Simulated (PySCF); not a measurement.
Compound: [Cu(CO)3]+, C₃CuO₃ (charge +1 and singlet state).
Cartesian coordinates in Å at the PBE0-D3(BJ)/def2-SVP level; atoms count from 1:
```
atom  x, y, z in Å
Cu1    0.002   -0.015   -0.009
C2     1.973    0.016   -0.014
O3     3.093    0.032   -0.017
C4    -0.999    1.682   -0.084
O5    -1.560    2.650   -0.128
C6    -0.944   -1.741    0.070
O7    -1.473   -2.726    0.115
```

The calculation used TDDFT B3LYP/def2-SVPD, vertical, gas phase, core orbitals frozen in the response (PySCF).

Question: List the vertical singlet excitations with oscillator strengths and describe the spectrum.

Answer: 

| state | E (eV) | E (kJ/mol) | λ (nm) | f | \|μ\| (D) | main configurations (H = HOMO, L = LUMO) |
| --- | --- | --- | --- | --- | --- | --- |
| S1 | 4.83 | 466 | 257.0 | 0.0000 | 0.01 | H→L (99%) |
| S2 | 4.85 | 468 | 255.7 | 0.0000 | 0.00 | H-1→L (99%) |
| S3 | 5.41 | 522 | 229.1 | 0.028 | 1.16 | H-2→L (99%) |
| S4 | 5.61 | 541 | 221.2 | 0.0048 | 0.48 | H-3→L (87%) |
| S5 | 5.61 | 541 | 221.0 | 0.0047 | 0.47 | H-4→L (86%) |
| S6 | 5.88 | 567 | 210.9 | 0.0006 | 0.16 | H→L+1 (53%), H-1→L+2 (46%) |
| S7 | 6.24 | 602 | 198.7 | 0.166 | 2.65 | H→L+2 (41%), H-1→L+1 (40%), H-3→L (11%) |
| S8 | 6.24 | 602 | 198.6 | 0.167 | 2.65 | H-1→L+2 (44%), H→L+1 (36%), H-4→L (11%) |
| S9 | 6.35 | 613 | 195.3 | 0.0039 | 0.40 | H-2→L+1 (96%) |
| S10 | 6.37 | 614 | 194.7 | 0.0032 | 0.36 | H-2→L+2 (97%) |
| S11 | 6.41 | 618 | 193.6 | 0.0000 | 0.01 | H→L+3 (62%), H-1→L+4 (34%) |
| S12 | 6.48 | 625 | 191.3 | 0.0003 | 0.10 | H→L+4 (48%), H-1→L+3 (29%), H-4→L+1 (10%) |
| S13 | 6.48 | 625 | 191.3 | 0.0000 | 0.01 | H-1→L+4 (52%), H→L+3 (25%), H-3→L+1 (15%) |
| S14 | 6.52 | 629 | 190.0 | 0.0000 | 0.00 | H-4→L+2 (50%), H-3→L+1 (48%) |
| S15 | 6.54 | 631 | 189.5 | 0.0026 | 0.32 | H-1→L+1 (28%), H→L+2 (27%), H-1→L+3 (11%) |

Triplets (Tamm–Dancoff): T1 4.62 eV, H→L (98%); T2 4.65 eV, H-1→L (98%); T3 5.04 eV, H-2→L (98%); T4 5.42 eV, H-3→L (92%).

The lowest singlet comes at 257 nm (466 kJ/mol) in the ultraviolet; it is dark (f under 0.0005); its leading configuration is HOMO→LUMO (99%). The most intense listed level is S7/S8 at 6.24 eV (199 nm, f = 0.333 summed), 1.41 eV above S1. S4/S5, S7/S8 and S12/S13 lie within about 0.01 eV of each other in each set; the point group D3h has degenerate representations, and within a degenerate level the listed configurations can mix freely. For S1 the Löwdin share of copper is 76% in HOMO and 21% in LUMO; for S7 the Löwdin share of copper is 76% in HOMO and at most 14% in LUMO+2. Orbital energies (eV): HOMO-3 -15.08, HOMO-2 -14.75, HOMO-1 -14.28, HOMO -14.25, LUMO -8.06, LUMO+1 -6.94, LUMO+2 -6.92. Weighted by f, the mean energy of these states is 6.17 eV. Of the 15 states listed, 3 reach f = 0.01 and 6 stay under 0.0005. The vertical ionisation energy (ΔSCF) is 16.70 eV, 10.15 eV above S15. Orbitals of the list HOMO-3 to LUMO+2 that lie within 0.01 eV of each other are written together with a slash and their weights summed (≥ marks a lower bound); for degenerate orbitals outside that list single weights are arbitrary. The window holds the lowest 15 singlets.

Run time: the TDDFT B3LYP/def2-SVPD run behind this (7 atoms in its input) took 88 s of wall time on one thread of Arm Neoverse V1, with a peak memory of 0.75 GiB. The host was shared with other jobs.
